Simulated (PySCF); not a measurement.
Several compounds and their computed core spectra got separated.

Computed with PySCF, delta-SCF UKS SCAN, pcX-2 on the ionised atom, pcseg-1 elsewhere, spin-free X2C. Geometries: PBE0-D3(BJ)/def2-SVP; isolated species, one conformer each.

Line lists (1s up to Mg, 2p3/2 beyond, nothing for Br; areas count atoms within a level, one atom standing for each set equivalent by bonding):
1. C 1s: 296.01 eV; Cl 2p3/2: 206.95 eV
2. C 1s: 290.13 (area 2), 290.16 (area 2) eV; Si 2p3/2: 106.36 eV
3. C 1s: 290.39 (area 1), 290.78 (area 2) eV; Si 2p3/2: 106.31 (area 1), 107.34 (area 1) eV; Cl 2p3/2: 205.66 eV
4. C 1s: 289.57 (area 1), 290.12 (area 1), 291.24 (area 1) eV; N 1s: 404.66 eV; Si 2p3/2: 106.33 eV

Structures:
A. `CC(C)[SiH2][SiH2]Cl`
B. `[SiH2]1CC=CC1`
C. `CNC1[SiH2]C[SiH2]1`
D. `ClC(Cl)(Br)Br`

Task: Match each list to its structure.

Result: 
- 1 = D: no other candidate has this set of levels. C 1s: 296.01 CCl2 carbon; Cl 2p3/2: 206.95 alkyl chlorine (×2).
- 2 = B: no other candidate has this set of levels. C 1s: 290.13 sp3 carbon bound to silicon (×2), 290.16 alkene CH carbon (×2); Si 2p3/2: 106.36 SiH2 silicon.
- 3 = A: no other candidate has this set of levels. C 1s: 290.39 sp3 carbon bound to silicon, 290.78 methyl carbon (×2); Si 2p3/2: 106.31 SiH2 silicon, 107.34 chlorine-bound silicon; Cl 2p3/2: 205.66 silicon-bound chlorine.
- 4 = C: no other candidate has this set of levels. C 1s: 289.57 sp3 carbon bound to silicon, 290.12 sp3 carbon bound to nitrogen, 291.24 N-methyl carbon; N 1s: 404.66 secondary amine nitrogen; Si 2p3/2: 106.33 SiH2 silicon (×2).

Spin–orbit and ligand-field terms were added within each 2p shell after the spin-free SCF.

Timing: 4 timed runs behind this (inputs of 5 to 17 atoms) needed 14 to 83 s of wall time each, on one thread of Arm Neoverse N1 (where recorded). Some hosts were shared with other jobs.
